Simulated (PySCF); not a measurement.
Trends in electronic spectra. Method: PySCF, TDDFT B3LYP/def2-SVPD, vertical, gas phase, core orbitals frozen in the response. Geometries: GFN2-xTB; one conformer of each isolated species. Triplets are in the Tamm–Dancoff approximation. 'Strongest' means the level of largest summed f among the lowest 8 singlets; it needn't be the same kind of state in each.

Task: Rank by computed HOMO energy, lowest first.
A. `C=CC1=CC=C[C@@H]1F`
B. `C/C=P/N(C)CC`
C. `[SiH3]OCC1CC1`
D. `Cn1cc(Cl)nn1`
E. `Cn1nncc1Cl`
F. `Cc1ccccc1F`
G. `CO[C@H]1CC[SiH2]1`

Result: C (-7.75 eV), E (-7.36 eV), D (-7.21 eV), F (-6.87 eV), G (-6.53 eV), A (-6.04 eV), B (-5.51 eV).

| SMILES | HOMO (eV) | α (au) | strongest (eV) | f (S1) | f (strongest) | first f ≥ 0.01 (nm) | S1 mainly |
| --- | --- | --- | --- | --- | --- | --- | --- |
| [SiH3]OCC1CC1 | -7.75 | 77.0 | 7.48 | 0.004 | 0.04 | 170 | H→L (92%) |
| Cn1nncc1Cl | -7.36 | 68.3 | 6.38 | 0.004 | 0.15 | 194 | H-1→L (99%) |
| Cn1cc(Cl)nn1 | -7.21 | 69.6 | 5.98 | 0.004 | 0.07 | 207 | H-1→L (99%) |
| Cc1ccccc1F | -6.87 | 80.1 | 6.98 | 0.011 | 0.68 | 232 | H→L (64%) |
| CO[C@H]1CC[SiH2]1 | -6.53 | 79.7 | 5.55 | 0.047 | 0.05 | 224 | H→L (96%) |
| C=CC1=CC=C[C@@H]1F | -6.04 | 87.2 | 3.73 | 0.187 | 0.19 | 333 | H→L (96%) |
| C/C=P/N(C)CC | -5.51 | 100.5 | 4.47 | 0.187 | 0.19 | 277 | H→L (93%) |

H and L stand for HOMO and LUMO.

Time and hardware: 7 timed runs behind this (TDDFT B3LYP/def2-SVPD; inputs of 11 to 19 atoms) needed 23 s to 2.2 min of wall time each (median 35 s), on one thread of various Arm Neoverse and Intel Xeon processors (where recorded). Some hosts were shared, so the times are rough.
